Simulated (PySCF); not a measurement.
## Orbital energies and ionisation energy

Species: C₆H₆FN.
Numbering: `[NH2:1][c:2]1[cH:3][cH:4][cH:5][c:6]([F:7])[cH:8]1` (hydrogens: H9, H10 on N1; H11 on C3; H12 on C4; H13 on C5; H14 on C8)

Geometry (PBE0-D3(BJ)/def2-SVP, Å), atoms numbered from 1 in this order:
```
atom  x, y, z in Å
N1     2.2225   -0.0196   -0.1415
C2     0.8510    0.0904   -0.1082
C3     0.2180    1.3334   -0.2967
C4    -1.1691    1.4237   -0.3066
C5    -1.9720    0.2974   -0.1304
C6    -1.3321   -0.9219    0.0556
F7    -2.0661   -2.0218    0.2301
C8     0.0486   -1.0485    0.0706
H9     2.7535    0.8253    0.0180
H10    2.6290   -0.8452    0.2761
H11    0.8265    2.2295   -0.4400
H12   -1.6390    2.3991   -0.4539
H13   -3.0611    0.3470   -0.1336
H14    0.4885   -2.0369    0.2171
```

Level: CAM-B3LYP/def2-SVPD (PySCF). Frontier orbitals with their largest atomic shares (Löwdin; up to four atoms above 4 %):

| orbital | ε (eV) | main atoms |
| --- | --- | --- |
| HOMO−3 | -11.46 | C5 14 %, C4 13 %, F7 13 %, C6 13 % |
| HOMO−2 | -10.50 | N1 28 %, C5 18 %, C4 16 %, C6 8 % |
| HOMO−1 | -8.43 | C8 25 %, C4 17 %, C6 17 %, C3 17 % |
| HOMO | -7.36 | ? |
| LUMO | 0.82 | C4 24 %, C8 18 %, C3 12 %, C6 12 % |
| LUMO+1 | 1.18 | C2 18 %, C6 13 %, C3 12 %, C5 11 % |
| LUMO+2 | 1.38 | N1 15 %, C2 13 %, H9 12 %, H10 12 % |

**Question.** What vertical ionisation energy does ΔSCF give, and how far is −ε(HOMO) from it?

**Answer.** ΔSCF: 8.10 eV (782 kJ/mol; threshold wavelength 153 nm); ⟨S²⟩ of the doublet left behind is 0.789, against 0.75 for a pure doublet. −ε(HOMO) is 7.36 eV, 0.74 eV below it. For the exact functional −ε(HOMO) would equal the first vertical ionisation energy; CAM-B3LYP (range-separated hybrid) falls short of its own ΔSCF value by 9 %.

**Question.** On which atoms does the HOMO lie?

**Answer.** N1 (aniline-type nitrogen) 24 %, C5 (aromatic CH carbon) 19 %, C2 (aromatic carbon bearing nitrogen) 13 %, C3 (aromatic CH carbon) 13 %, so no atom holds as much as 40 %. The HOMO−1 lies 1.07 eV lower.

**Question.** What total energies stand behind the ΔSCF value?

**Answer.** E(N) = -386.40675 Eh and E(N − 1) = -386.10903 Eh at the same geometry, 0.29772 Eh apart.

**Question.** Shift the occupied levels rigidly so that −ε(HOMO) equals the ΔSCF value. What binding energies result?

**Answer.** The shift is +0.74 eV: HOMO 8.10, HOMO−1 9.17, HOMO−2 11.24, HOMO−3 12.20 eV. A rigid shift is only a rough guide to the deeper ionisations.

**Question.** How many of the 10 lowest singlet excitations (vertical TDDFT, same level) lie below the ionisation energy?

**Answer.** All 10; they run from 4.96 to 7.46 eV.

Isolated species at its PBE0-D3(BJ)/def2-SVP geometry, gas phase.

These values come from a run that also computed excited states and ΔSCF ions. Hardware: one thread, Arm Neoverse V1, no GPU, shared host. Cost: 2.1 min wall.
